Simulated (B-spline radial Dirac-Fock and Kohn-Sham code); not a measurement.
# Binding energies of At⁴²⁺ at several levels of theory

System: astatine as At⁴²⁺ in the configuration [Kr] 4d7.

The density-functional columns are spherical, spin-unpolarised Dirac-Kohn-Sham results without Breit or QED terms: −ε is minus the orbital energy of the initial state and ΔSCF the difference of two total energies. The reference in the last column comes from ΔSCF Dirac-Fock with Breit, self-energy and vacuum polarisation, finite nucleus, configuration average. All numbers are from a radial finite-basis atomic code, in eV; a selection of levels is shown. The Kohn-Sham columns are given as differences from the reference. For the 1s level of heavy atoms much of the gap between ΔSCF and the reference is the Breit and QED part, -560.4 eV here; for other levels the error of the functional can be larger.

| level | LDA −ε − DF | LDA ΔSCF − DF | Dirac-Fock |
| --- | --- | --- | --- |
| K | -157.9 | +550.8 | 97655.1 |
| L1 | -206.3 | -48.8 | 19426.8 |
| L2 | -145.1 | +51.2 | 18715.8 |
| L3 | -172.2 | -7.5 | 16146.1 |
| M1 | -123.3 | -59.2 | 6216.2 |
| M2 | -101.0 | -33.2 | 5901.6 |
| M3 | -99.5 | -37.6 | 5303.8 |
| M5 | -75.7 | -6.7 | 4679.6 |
| N1 | -57.8 | -24.1 | 2722.4 |
| N2 | -43.1 | -9.0 | 2578.9 |
| N3 | -43.9 | -12.1 | 2395.3 |
| N4,5 | -29.7 | +2.7 | 2153.0 |

Values without a named source are computed, but for edge energies of neutral atoms, which are taken from tables.
